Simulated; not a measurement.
Cost and result for the atomization energy of C$_{2}$H$_{6}$BF$_{2}$N (`BCC(N)(F)F`) (12 atoms, 11 bonds).

```xyz
12

B     1.096   -1.496   -0.512
C     0.186   -0.556    0.337
C    -0.291    0.724   -0.321
N    -1.123    1.606    0.419
F    -0.974    0.391   -1.452
F     0.804    1.439   -0.703
H     1.414   -1.235   -1.631
H     1.484   -2.513   -0.013
H    -0.686   -1.131    0.675
H     0.718   -0.305    1.265
H    -1.983    1.146    0.686
H    -0.648    1.931    1.251
```

The species carries charge 0 and has multiplicity 1. The structure was optimised at the PBE0-D4/def2-TZVP level. It is one conformer, not always the lowest. Program: an electronic-structure code. All runs use 4 threads of an AMD EPYC 9R14 on a shared host. Times are those of one run each, without the atoms' runs, and a repeat can differ threefold. Electronic energies, without spin–orbit coupling; frozen cores. CCSD(T)/CBS adds CCSD(T) − MP2 in def2-TZVPP to the MP2 limit, and its time is that of the two runs behind it. T1 = 0.011. B3LYP takes the VWN-RPA correlation (the form of Gaussian; ORCA's B3LYP/G).

CCSD(T)/CBS is a level of theory with its own doubt, some kJ/mol a heavy atom from the limit and from the frozen cores, so smaller differences don't rank the functionals.

```json
{"level": "PBE0-D4/def2-TZVPP", "functions": "270", "wall time": "2.7 s"}
{"level": "PBE-D4/def2-TZVPP (with forces)", "functions": "270", "wall time": "2.7 s"}
{"level": "B3LYP-D4/def2-TZVPP (with forces)", "functions": "270", "wall time": "3.9 s"}
{"level": "B2PLYP/def2-TZVPP", "functions": "270", "wall time": "3.9 s"}
{"level": "r2SCAN-D4/def2-TZVPP (with forces)", "functions": "270", "wall time": "4.4 s"}
{"level": "ωB97X-V/def2-TZVPP", "functions": "270", "wall time": "6 s"}
{"level": "ωB97M-V/def2-TZVPP (with forces)", "functions": "270", "wall time": "7.5 s"}
{"level": "MP2/def2-QZVPP", "functions": "522", "wall time": "19 s"}
{"level": "CCSD(T)/def2-TZVPP", "functions": "270", "wall time": "3.5 min"}
{"level": "CCSD(T)/CBS(def2)", "functions": "–", "wall time": "3.8 min"}
```

Question: What atomization energy does each give, and how far from CCSD(T)/CBS? (Best estimate.)

Answer: Computed: 
```json
{"level": "PBE0-D4/def2-TZVPP", "atomization (kcal/mol)": "1090.9", "difference from CCSD(T)/CBS": "9.1", "per bond": "0.8"}
{"level": "PBE-D4/def2-TZVPP (with forces)", "atomization (kcal/mol)": "1115.7", "difference from CCSD(T)/CBS": "33.9", "per bond": "3.1"}
{"level": "B3LYP-D4/def2-TZVPP (with forces)", "atomization (kcal/mol)": "1085.8", "difference from CCSD(T)/CBS": "4.0", "per bond": "0.4"}
{"level": "B2PLYP/def2-TZVPP", "atomization (kcal/mol)": "1074.5", "difference from CCSD(T)/CBS": "-7.3", "per bond": "-0.7"}
{"level": "r2SCAN-D4/def2-TZVPP (with forces)", "atomization (kcal/mol)": "1088.7", "difference from CCSD(T)/CBS": "6.9", "per bond": "0.6"}
{"level": "ωB97X-V/def2-TZVPP", "atomization (kcal/mol)": "1089.8", "difference from CCSD(T)/CBS": "8.0", "per bond": "0.7"}
{"level": "ωB97M-V/def2-TZVPP (with forces)", "atomization (kcal/mol)": "1091.1", "difference from CCSD(T)/CBS": "9.3", "per bond": "0.8"}
{"level": "MP2/def2-QZVPP", "atomization (kcal/mol)": "1094.4", "difference from CCSD(T)/CBS": "12.6", "per bond": "1.1"}
{"level": "CCSD(T)/def2-TZVPP", "atomization (kcal/mol)": "1053.6", "difference from CCSD(T)/CBS": "-28.2", "per bond": "-2.6"}
{"level": "CCSD(T)/CBS(def2)", "atomization (kcal/mol)": "1081.8", "difference from CCSD(T)/CBS": "0.0", "per bond": "0.0"}
```

From PBE to PBE0 (25 % exact exchange), in def2-TZVPP and without D4, the atomization energy moves by −24.0 kcal/mol: exact exchange takes away binding that semilocal exchange gives to molecules. In def2-TZVPP, CCSD(T) changes the Hartree–Fock value by +274.4 kcal/mol (the triples alone add +16.6 kcal/mol) and MP2 changes it by +298.5 kcal/mol; breaking electron pairs costs correlation energy, which Hartree–Fock lacks. The D4 term adds +7.8 kcal/mol with B3LYP and +4.1 kcal/mol with PBE0; it sums over pairs of atoms, weighted by their polarisabilities, and B3LYP, whose exchange is more repulsive, gets the larger term.
